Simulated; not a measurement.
A set of 12 reactions (germylene extrusion), with CCSD(T)/CBS values in kJ/mol:

```csv
reaction,ΔE
`[GeH3][C]1=CC1` → `C1=CC1` + `[GeH2]`,179.8
`N=[CH][GeH2][CH2]Cl` → `[GeH2]` + `N=CCCl`,148.1
`[CH3][GeH]([OH])[F]` → H–F + `[CH3][Ge][OH]`,177.6
`[CH3][Ge]([F])([F])[Br]` → `[F][Ge][Br]` + `CF`,213.2
`[CH3][Ge]([F])([F])[Br]` → F₂ + `[CH3][Ge][Br]`,787.6
`[OH][GeH2][SiH3]` → `[OH][GeH]` + SiH₄,109.0
`[CH3][Ge]([NH2])([OH])[Cl]` → `[CH3][Ge][Cl]` + `NO`,409.5
`CC[N](C)[Ge]([CH3])([O]C)[O]C` → `CCN(C)C` + `C[O][Ge][O]C`,120.4
`BS[CH2][GeH3]` → `BSC` + `[GeH2]`,156.3
`[CH3][GeH]([OH])[F]` → CH₄ + `[OH][Ge][F]`,27.3
`F[CH](F)[GeH3]` → `FCF` + `[GeH2]`,128.9
`[OH][Ge]([F])([Cl])[Cl]` → `[Cl][Ge][Cl]` + `OF`,564.6
```

Computed with an electronic-structure code on PBE0-D4/def2-TZVP structures; ΔE is electronic, products minus reactants. CCSD(T)/CBS is the MP2 limit (def2-TZVPP, def2-QZVPP) plus CCSD(T) − MP2 in def2-TZVPP, frozen cores. This one scheme is used for every species. DFT in def2-TZVPP. B3LYP here is the variant with VWN-RPA as its local correlation; programs differ in this. For Br, Ge outer-core shells are correlated without core-valence functions, which leaves a few kJ/mol of doubt a bond. Scalar relativity is left out up to krypton. Each species was taken in one conformer, which may not be the lowest.

Q: Give the mean, mean absolute and largest difference (level minus CCSD(T)/CBS, kJ/mol) for: ωB97M-V, B2PLYP, PBE, PBE0, B3LYP, HF/def2-TZVPP, MP2/def2-TZVPP, CCSD/def2-TZVPP, CCSD(T)/def2-TZVPP, HF/def2-QZVPP, MP2/def2-QZVPP, SCS-MP2/def2-QZVPP, HF/CBS(def2), MP2/CBS(def2). (An estimate is asked.)

A: Computed: 
```csv
level,mean,mean absolute,largest
ωB97M-V,-11.0,11.1,-15.6
B2PLYP,-12.3,12.5,-26.4
PBE,-29.2,29.2,-64.2
PBE0,-8.7,10.7,-23.4
B3LYP,-37.3,37.3,-57.2
HF/def2-TZVPP,-8.1,23.9,43.0
MP2/def2-TZVPP,27.1,27.1,50.4
CCSD/def2-TZVPP,6.8,8.3,18.5
CCSD(T)/def2-TZVPP,8.2,8.2,14.5
HF/def2-QZVPP,-8.3,25.5,48.5
MP2/def2-QZVPP,22.3,22.3,46.5
SCS-MP2/def2-QZVPP,8.8,9.1,25.0
HF/CBS(def2),-8.3,25.7,49.2
MP2/CBS(def2),18.9,18.9,43.7
```

The largest T1 diagnostic in the set is 0.016, for `[OH][GeH]` (customary mark 0.02).

CCSD(T)/CBS is a level of theory with its own doubt, and the functionals carry their triple-zeta basis error, so these figures describe this set and don't rank the functionals.

Wall times of runs on species here (2 to 27 atoms): PBE0-D4/def2-TZVPP single point (31 runs), 0.15 to 9 s each on 2 to 4 threads, plus one NVIDIA H100 GPU for one of the runs; wB97M-V/def2-TZVPP single point (31 runs), 0.55 to 28 s each on 2 to 4 threads, plus one NVIDIA H100 GPU for one of the runs; PBE0-D4/def2-TZVP relaxation (31 runs), 0.76 to 56 s each on 2 to 4 threads, plus one NVIDIA H100 GPU for 3 of the runs; MP2/def2-QZVPP single point (18 runs), 3.6 to 42 s each on 2 to 4 threads, plus one NVIDIA H100 GPU for 3 of the runs. They ran on various AMD EPYC and Arm Neoverse processors (where recorded). Some hosts and some GPUs were shared, so the times are rough. The program was a development build.
